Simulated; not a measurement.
Question: Neutral oganesson, configuration [Rn] 5f14 6d10 7s2 7p4 7d2 (a chosen configuration; the ground configuration is not known). Calculated with a radial shooting solver on a logarithmic mesh with Libxc functionals: Dirac Kohn-Sham, XLYP, spin-unpolarised, spherical densities, finite nucleus; open shells fill j = l - 1/2 first; Fermi nuclear charge, rms radius 6.14 fm (estimated from 0.836 A^(1/3) + 0.57 fm). Some entries of the table are withheld. Estimate them.

| orbital | occ. | eigenvalue (hartree) | <1/r> (bohr^-1) |
|---|---|---|---|
| 1s1/2 | 2 | (1) | 214.9 |
| 2s1/2 | 2 | -1700.925 | 58.90 |
| 2p1/2 | 2 | -1668.540 | (2) |
| 2p3/2 | 4 | -1125.420 | (3) |
| 3s1/2 | 2 | -462.0530 | 20.23 |
| 3p1/2 | 2 | -443.9496 | 20.58 |
| 3p3/2 | 4 | -311.3881 | 12.58 |
| 3d3/2 | 4 | -280.7873 | 12.48 |
| 3d5/2 | 6 | -259.8471 | 11.44 |
| 4s1/2 | 2 | -136.1424 | (4) |
| 4p1/2 | 2 | -126.7460 | 8.521 |
| 4p3/2 | 4 | -88.29989 | 5.821 |
| 4d3/2 | 4 | -73.22325 | 5.654 |
| 4d5/2 | 6 | -67.42271 | 5.281 |
| 4f5/2 | 6 | -47.72894 | 5.076 |
| 4f7/2 | 8 | -45.99303 | 4.938 |
| 5s1/2 | 2 | -37.76305 | 3.934 |
| 5p1/2 | 2 | -33.35902 | (5) |
| 5p3/2 | 4 | -21.91036 | (6) |
| 5d3/2 | 4 | -15.37855 | 2.623 |
| 5d5/2 | 6 | -13.82995 | 2.468 |
| 6s1/2 | 2 | -8.23740 | (7) |
| 6p1/2 | 2 | -6.50379 | 1.703 |
| 5f5/2 | 6 | -5.98958 | (8) |
| 5f7/2 | 8 | -5.62960 | (9) |
| 6p3/2 | 4 | -3.76707 | 1.262 |
| 6d3/2 | 4 | -1.65524 | 1.040 |
| 6d5/2 | 6 | -1.39833 | 0.9702 |
| 7s1/2 | 2 | -1.19504 | 0.7407 |
| 7p1/2 | 2 | -0.72909 | 0.6433 |
| 7p3/2 | 2 | -0.35490 | 0.4573 |
| 7d3/2 | 2 | -0.03788 | 0.2307 |
| 7d5/2 | 0 | -0.03004 | 0.2067 |

Answer: 
(1) 1s1/2 eigenvalue (hartree): -8143.134
(2) 2p1/2 <1/r> (bohr^-1): 60.83
(3) 2p3/2 <1/r> (bohr^-1): 30.64
(4) 4s1/2 <1/r> (bohr^-1): 8.508
(5) 5p1/2 <1/r> (bohr^-1): 3.861
(6) 5p3/2 <1/r> (bohr^-1): 2.818
(7) 6s1/2 <1/r> (bohr^-1): 1.801
(8) 5f5/2 <1/r> (bohr^-1): 2.139
(9) 5f7/2 <1/r> (bohr^-1): 2.083

Run time: the calculation behind this took 0.17 s (wall time) on one thread (processor not recorded).
